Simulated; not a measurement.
System: BBr2F, charge 0, singlet. BBr2F (dibromo(fluoro)borane, SMILES FB(Br)Br).
B3LYP-D3(BJ)/def2-TZVP minimum from the program:
```xyz
4

B     -0.5208    -0.3578    -0.0369
F     -1.5994    -1.0988    -0.1135
Br    -0.5035     1.3480    -0.9006
Br     0.9891    -1.0143     0.9350
```

Quantity: atomisation energy (electronic, to ground-state atoms), in kcal/mol. UHF or UKS for unpaired electrons; spin-orbit terms are left out. Cores are frozen in correlated methods (noble-gas shells, and filled d and f shells in the p block). No relativity. CBS(X,Y): correlation extrapolated as X^-3, Hartree-Fock from the larger set (Q,5: extrapolated as (X+1)exp(-9√X)). A bracket is a step between two methods taken in the basis named. Double hybrids freeze cores in their MP2 part. For partners of very few electrons the exact lower level stands in for a higher one. Spin-orbit terms, left out, reach several kcal/mol for Br and I, and more for heavier atoms.

CCSD(T)/CBS(cc-pVQZ,cc-pV5Z) + [CCSDT(Q) - CCSD(T)]/cc-pVDZ gives 338.2 kcal/mol.

Q: What does PBE/def2-TZVPD give here, and how do the other levels compare?

A: PBE gives 351.6 kcal/mol, 13.4 kcal/mol above it. Differences of the others: PBE0/def2-TZVPD 3.7; wB97M-V/def2-TZVPD 0.6; B2PLYP/def2-TZVPD -3.4; CCSD(T)/CBS(cc-pVQZ,cc-pV5Z) -0.4 kcal/mol. Nearer than PBE: PBE0/def2-TZVPD, wB97M-V/def2-TZVPD, B2PLYP/def2-TZVPD, CCSD(T)/CBS(cc-pVQZ,cc-pV5Z).
